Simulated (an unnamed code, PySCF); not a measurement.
Reaction R1 → P1, each structure at its B3LYP-D3(BJ)/def2-TZVP stationary point, reached from a drawn start; harmonic modes at that level show minima.
R1, BFH6OSn (SMILES B[O][SnH3].F) (charge 0, multiplicity 1):
```xyz
10

O      0.521     0.056    -0.087
Sn    -1.473    -0.161     0.244
H     -1.639    -1.809     0.617
H     -2.176     0.312    -1.229
H     -1.792     0.891     1.545
B      1.383     0.851     0.574
H      0.999     1.542     1.478
H      2.529     0.845     0.234
H      0.865    -0.946    -1.336
F      0.784    -1.581    -2.040
```
P1, BFH6OSn (SMILES BO.[F][SnH3]) (charge 0, multiplicity 1, Z-matrix in Å and degrees):
```
F
Sn 1 1.9581
H 2 1.6984 1 105.87
H 2 1.7026 3 115.76 1 116.10
H 2 1.7081 3 113.77 4 133.08
B 1 2.4632 2 104.33 3 45.57
O 6 1.3660 1 91.41 2 35.45
H 7 0.9629 6 113.13 1 92.19
H 6 1.1905 7 116.22 8 -177.80
H 6 1.1931 9 122.83 7 -173.35
```

P less R. No zero-point or thermal terms; no spin–orbit coupling. One arrangement of each flexible species, with no search for the lowest. No counterpoise correction.

Programs: the unnamed code with Gaussian orbitals; PySCF for the D3/D4 terms. All values are computed, each at the level named. Elements past Kr take the def2 small-core potentials, without spin–orbit coupling.

Give the reaction energy at the level r2SCAN-D3(BJ)/def2-TZVPPD.

-16 kJ/mol

What reaction energy does B97M-V/def2-TZVPPD give?

-23 kJ/mol

What is the computed reaction energy (BHLYP-D3(BJ)/def2-TZVPPD)?

-13 kJ/mol
